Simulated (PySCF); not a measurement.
**Unknown compound**

An unknown has the formula C₃H₆Cl₂OSi. Its calculated NMR data are:

¹H NMR (400 MHz, computed): δ 6.83 (m, 1H), 5.83 (t, 1H), 4.25 (m, 1H), 4.15 (m, 1H), 3.54 (d, 2H).

¹³C{¹H} NMR (computed): δ 161.7 (CH), 87.6 (CH2), 63.8 (CH2).

[PySCF: PBE0/pcSseg-1 with gauge-including orbitals; geometry from GFN2-xTB; one conformer; one averaged value for each set of equivalent atoms; non-relativistic Hamiltonian; no solvent model]

Referencing at the same level of theory: ¹H (31.72 ppm) and ¹³C (186.93 ppm) vs TMS.

Q: Choose the structure that fits.
A. C=C[Si](Cl)(Cl)OC
B. CC(Cl)(Cl)[SiH2]C=O
C. C=C(C)O[SiH](Cl)Cl
D. C=COC[SiH](Cl)Cl

A: D. 

1. Rings plus π bonds: 1 (no ring in the answer).
2. 3 carbon signals for 3 carbons: no two carbons are equivalent.
3. Carbon types of the structure: 1 × CH, 2 × CH2, leaving 1 H on heteroatoms.
4. δC 161.7: alkene carbon bearing oxygen; an sp2 carbon further deshielded by the attached heteroatom.
5. δC 87.6: β carbon of an enol-ether or enamine type C=C; the O or N lone pair pushes π density onto this β carbon and shields it.
6. δC 63.8: sp3 CH2 bonded to O and Si; deshielded by the electronegative neighbour.
7. δH 6.83: hydrogen on an alkene carbon bearing oxygen; attached to an sp2 carbon and in the plane of the double bond.
8. δH 3.54: hydrogen on an sp3 CH2 bonded to O and Si; its carbon carries O, an electronegative neighbour.

The others: CC(Cl)(Cl)[SiH2]C=O would give 3 signals for carbon-bound and other non-exchanging H, not 5; C=C(C)O[SiH](Cl)Cl would give 4 signals for carbon-bound and other non-exchanging H, not 5; C=C[Si](Cl)(Cl)OC would give 4 signals for carbon-bound and other non-exchanging H, not 5.

Shifts are as computed. Against solution values, carbons near 30 ppm lie about +3 ppm off and those near 130 ppm about +5 ppm. Of 1211 compounds with measured shifts, 218 miss one by over three times the rms of a fit or turn the order of signals round; such compounds aren't used in these exercises. No couplings were computed; multiplicities are counted from neighbouring protons, with m where these are inequivalent, close in shift, in a saturated or five-membered ring or joined by F or P, and br s for small geminal =CH2 splittings.

Cost: 4 timed runs behind this (PBE0/pcSseg-1 NMR shielding; inputs of 13 atoms) needed 23 to 42 s of wall time each, on one thread of Arm Neoverse N1 or Arm Neoverse V1. The hosts were shared with other jobs, which can slow a run.
